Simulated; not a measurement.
Calculated with an electronic-structure code (gas phase, PBE0-D4/def2-TZVP geometries, no zero-point term in ΔE). CCSD(T)/CBS adds triple-zeta CCSD(T) − MP2 to the extrapolated MP2 energy (def2 sets, frozen cores). This one scheme is used for every species. DFT in def2-TZVPP. For Br outer-core shells are correlated without core-valence functions, which leaves a few kJ/mol of doubt a bond. Scalar relativity is left out up to krypton. Each species was taken in one conformer, which may not be the lowest.

Reaction (ligand exchange at the Al–C bond): `C[CH2][AlH][CH3]` + HBr → `C[CH2][AlH][Br]` + CH₄

`C[CH2][AlH][CH3]`:

Z-matrix (Å, degrees):
```
C
C 1 1.528
H 1 1.094 2 111.7
H 1 1.094 2 111.7 3 119.3
H 1 1.094 2 112.4 3 -120.4
Al 2 1.962 1 116.9 3 -59.7
H 2 1.099 1 110.3 3 63.3
H 2 1.099 1 110.3 3 177.4
C 6 1.955 2 122.5 1 -0.1
H 6 1.596 2 118.5 1 179.9
H 9 1.096 6 110.7 2 -120.6
H 9 1.096 6 110.8 2 122.2
H 9 1.093 6 113.4 2 0.7
```

HBr:

Cartesian coordinates in Å:
```
Br 0.306 -0.633 0.097
H -0.306 0.633 -0.097
```

`C[CH2][AlH][Br]`:

```xyz
10

C    -1.012    0.729   -0.446
C     0.440    0.259   -0.499
Al    1.003   -1.050    0.829
Br   -0.495   -1.763    2.375
H    -1.251    1.190    0.515
H    -1.229    1.463   -1.226
H    -1.709   -0.103   -0.575
H     0.672   -0.170   -1.483
H     1.126    1.113   -0.408
H     2.455   -1.668    0.919
```

CH₄:

Z-matrix (Å, degrees):
```
C
H 1 1.090
H 1 1.090 2 109.5
H 1 1.090 2 109.5 3 -120.0
H 1 1.090 2 109.5 3 120.0
```

```json
{"level": "PBE0-D4", "ΔE (eV)": "-1.88"}
{"level": "MP2/CBS(def2)", "ΔE (eV)": "-1.97"}
```

Problem. What does CCSD(T)/CBS give? (An estimate is asked.)

Solution. Computed: -1.91 eV. The listed levels differ from it by 0.03, -0.06 eV.

Largest T1 diagnostic among the species: 0.009.

Leaving LDA and LC-ωPBE aside and taking each functional with its dispersion term where it has one, the values, not all of them listed here, spread over 0.16 eV, from BHLYP-D4 to revPBE-D4. LDA lies +0.05 eV from PBE without D4. From BLYP to BHLYP (50 % exact exchange), in def2-TZVPP and without D4, ΔE moves by −0.11 eV.

CCSD(T)/CBS has its own doubt, a few kJ/mol and more with outer-core shells, so smaller differences from it don't rank the levels.

Wall times of runs on species here (2 to 13 atoms): LC-wPBE/def2-TZVPP single point, 0.55 s on 2 threads; revPBE-D4/def2-TZVPP single point (4 runs), 0.25 to 1.6 s each on 2 to 4 threads; BHLYP-D4/def2-TZVPP single point (4 runs), 0.25 to 1.9 s each on 2 to 4 threads; PBE0-D4/def2-TZVPP single point (4 runs), 0.25 to 2 s each on 2 to 4 threads; CCSD(T)/def2-TZVPP single point (4 runs), 0.55 to 52 s each on 2 to 4 threads; PBE0-D4/def2-TZVP vibrational analysis (4 runs), 1.7 s to 2 min each on 2 to 4 threads. They ran on AMD EPYC 7R13 or Intel Xeon at 2.8 GHz (where recorded). Some hosts were shared, and the program was a development build.
